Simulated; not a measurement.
`C[Si]1([AlH2])CC1`. Charge 0, multiplicity 1. All single points use the PBE0-D4/def2-TZVP geometry.

```xyz
14

C     0.416   -1.496    1.290
Si   -0.150   -0.224    0.030
Al   -2.108   -0.408   -1.352
C     0.413    1.538    0.391
C     1.231    0.847   -0.676
H    -0.337   -1.650    2.065
H     0.616   -2.460    0.818
H     1.337   -1.156    1.771
H    -2.400    0.792   -2.355
H    -3.103   -1.648   -1.311
H     0.896    1.703    1.349
H    -0.205    2.372    0.079
H     2.245    0.562   -0.410
H     1.150    1.227   -1.688
```

**Question.** What is the dipole moment at B3LYP/def2-TZVPP? (An estimate is asked.)

**Answer.** Computed: 0.97 D, with components (0.52, -0.45, 0.69) D in this frame, pointing from negative to positive charge.

**Question.** And with PBE, r2SCAN, ωB97M-V? (Estimate.)

**Answer.** The program gave: PBE 1.14 D, r2SCAN 1.11 D, ωB97M-V 0.88 D.

**Question.** Give the Mulliken charges with B3LYP, ωB97M-V, r2SCAN in def2-TZVPP. (An estimate is asked.)

**Answer.** The calculation gave: 
| atom | B3LYP | ωB97M-V | r2SCAN |
| --- | --- | --- | --- |
| C1 | -0.39 | -0.43 | -0.30 |
| Si2 | 0.15 | 0.13 | 0.07 |
| Al3 | 0.35 | 0.33 | 0.44 |
| C4 | -0.25 | -0.28 | -0.19 |
| C5 | -0.25 | -0.28 | -0.19 |
| H6 | 0.10 | 0.12 | 0.07 |
| H7 | 0.10 | 0.12 | 0.07 |
| H8 | 0.10 | 0.11 | 0.07 |
| H9 | -0.14 | -0.11 | -0.16 |
| H10 | -0.14 | -0.11 | -0.16 |
| H11 | 0.09 | 0.10 | 0.07 |
| H12 | 0.09 | 0.10 | 0.07 |
| H13 | 0.09 | 0.10 | 0.07 |
| H14 | 0.09 | 0.10 | 0.07 |

B3LYP here is the variant with VWN-RPA as its local correlation; programs differ in this.

Wall times of runs on this molecule (14 atoms): PBE0-D4/def2-TZVPP single point, 4.6 s; B97M-V/def2-TZVPP single point, 6 s; wB97M-V/def2-TZVPP single point, 18 s; PBE0-D4/def2-TZVP relaxation, 48 s; PBE0-D4/def2-TZVP vibrational analysis, 2.4 min. They ran on 4 threads of Arm Neoverse V1 (where recorded). Some hosts were shared, so the times are rough. The program was a development build.
